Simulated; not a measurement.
Reactions of CH5FN2OSi (`N[SiH]1NC1(O)F`).

Computed with an electronic-structure code on PBE0-D4/def2-TZVP structures; ΔE is electronic, products minus reactants. CBS: MP2 limit from def2 TZ/QZ plus the TZ coupled-cluster correction, frozen cores. This one scheme is used for every species, atoms too. No spin–orbit coupling; open shells (•) take unrestricted orbitals. Spin–orbit coupling would lower the free atoms: a little for C, F, O, Si. One conformer a species, not always the lowest.

Q: Order these by ΔE at CCSD(T)/CBS, lowest first. (An estimate is asked.)
A. `N[Si@@H]1N[C@@]1(O)F` + H₂ → `OC1(F)N[SiH2]1` + NH₃
B. `N[Si@@H]1N[C@@]1(O)F` → `N[SiH](F)/N=C/O`
C. `N[Si@@H]1N[C@@]1(O)F` + CH₄ → `C[C@@]1(F)N[Si@@H]1N` + H₂O
D. `N[Si@@H]1N[C@@]1(O)F` → C• + F• + 5 H• + 2 N• + O• + Si•

A: B (-3.38 eV), C (-0.20 eV), A (+0.58 eV), D (+41.84 eV).

Largest T1 diagnostic: 0.013, for `N[SiH](F)/N=C/O`.

Wall-clock times of runs on species here: PBE0-D4/def2-TZVP relaxation (8 runs), 0.15 to 73 s each. They ran on 2 to 4 threads of AMD EPYC 7R13 or Arm Neoverse V1 (where recorded), plus one NVIDIA H100 GPU for one of the runs. Some shared hosts and GPUs; development build.
